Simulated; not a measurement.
Pm3+, 58 electrons, occupied as [Xe] 4f4. All-electron calculation, Dirac Kohn-Sham, LDA (Slater exchange, Perdew-Wang correlation), spin-unpolarised, spherical densities, point nucleus; open shells are shared between the two j in proportion to 2j + 1. Program: a radial shooting solver on a logarithmic mesh with Libxc functionals.

Normalised radial functions P(r) = r R(r) (large component), r in bohr:

| r | 4d3/2 | 4d5/2 | 4f5/2 |
|---|---|---|---|
| 0.001444 | 0.0000 | 0.0000 | 0.0000 |
| 0.001655 | 0.0000 | 0.0000 | 0.0000 |
| 0.001896 | 0.0001 | 0.0000 | 0.0000 |
| 0.002189 | 0.0001 | 0.0000 | 0.0000 |
| 0.002508 | 0.0001 | 0.0001 | 0.0000 |
| 0.002874 | 0.0002 | 0.0001 | 0.0000 |
| 0.003319 | 0.0003 | 0.0002 | 0.0000 |
| 0.003802 | 0.0004 | 0.0002 | 0.0000 |
| 0.004391 | 0.0005 | 0.0003 | 0.0000 |
| 0.005031 | 0.0008 | 0.0005 | 0.0000 |
| 0.005764 | 0.0011 | 0.0007 | 0.0000 |
| 0.006657 | 0.0016 | 0.0011 | 0.0000 |
| 0.007626 | 0.0022 | 0.0016 | 0.0000 |
| 0.008737 | 0.0031 | 0.0024 | 0.0000 |
| 0.01009 | 0.0046 | 0.0036 | 0.0000 |
| 0.01156 | 0.0065 | 0.0052 | 0.0000 |
| 0.01335 | 0.0094 | 0.0077 | 0.0001 |
| 0.0153 | 0.0132 | 0.0111 | 0.0001 |
| 0.01752 | 0.0186 | 0.0159 | 0.0002 |
| 0.02024 | 0.0267 | 0.0232 | 0.0003 |
| 0.02319 | 0.0372 | 0.0328 | 0.0005 |
| 0.02678 | 0.0524 | 0.0469 | 0.0009 |
| 0.03068 | 0.0720 | 0.0651 | 0.0014 |
| 0.03515 | 0.0979 | 0.0894 | 0.0022 |
| 0.04059 | 0.1339 | 0.1236 | 0.0036 |
| 0.04651 | 0.1777 | 0.1654 | 0.0057 |
| 0.05328 | 0.2322 | 0.2180 | 0.0088 |
| 0.06154 | 0.3026 | 0.2863 | 0.0140 |
| 0.0705 | 0.3805 | 0.3626 | 0.0214 |
| 0.08142 | 0.4726 | 0.4538 | 0.0330 |
| 0.09328 | 0.5639 | 0.5451 | 0.0490 |
| 0.1069 | 0.6511 | 0.6337 | 0.0714 |
| 0.1234 | 0.7265 | 0.7124 | 0.1045 |
| 0.1414 | 0.7664 | 0.7575 | 0.1467 |
| 0.162 | 0.7593 | 0.7574 | 0.2016 |
| 0.1871 | 0.6832 | 0.6906 | 0.2753 |
| 0.2143 | 0.5349 | 0.5519 | 0.3603 |
| 0.2475 | 0.2941 | 0.3209 | 0.4654 |
| 0.2836 | -0.0022 | 0.0322 | 0.5757 |
| 0.3249 | -0.3409 | -0.3020 | 0.6908 |
| 0.3753 | -0.7048 | -0.6657 | 0.8091 |
| 0.4299 | -1.0075 | -0.9729 | 0.9073 |
| 0.4965 | -1.2378 | -1.2124 | 0.9858 |
| 0.5688 | -1.3405 | -1.3263 | 1.0277 |
| 0.6517 | -1.3240 | -1.3215 | 1.0341 |
| 0.7527 | -1.1935 | -1.2018 | 1.0025 |
| 0.8623 | -0.9970 | -1.0123 | 0.9403 |
| 0.9879 | -0.7693 | -0.7878 | 0.8535 |
| 1.141 | -0.5349 | -0.5531 | 0.7435 |
| 1.307 | -0.3473 | -0.3627 | 0.6309 |
| 1.51 | -0.1986 | -0.2099 | 0.5108 |
| 1.73 | -0.1055 | -0.1128 | 0.4030 |
| 1.982 | -0.0500 | -0.0543 | 0.3052 |
| 2.288 | -0.0198 | -0.0218 | 0.2162 |
| 2.622 | -0.0071 | -0.0079 | 0.1476 |
| 3.004 | -0.0021 | -0.0025 | 0.0944 |
| 3.469 | -0.0005 | -0.0006 | 0.0541 |
| 3.974 | -0.0001 | -0.0001 | 0.0291 |
| 4.59 | 0.0000 | 0.0000 | 0.0135 |
| 5.259 | 0.0000 | 0.0000 | 0.0057 |

4d3/2: eigenvalue -156.05 eV, 1 radial node at r = 0.283 bohr, <r> = 0.679 bohr, 90 % of the charge inside 1.02 bohr. 4d5/2: eigenvalue -151.62 eV, 1 radial node at r = 0.288 bohr, <r> = 0.690 bohr, 90 % of the charge inside 1.04 bohr. 4f5/2: eigenvalue -32.261 eV, 0 radial nodes, <r> = 0.931 bohr, 90 % of the charge inside 1.58 bohr.

The calculation behind this took 0.21 s of wall time on one thread (processor not recorded).
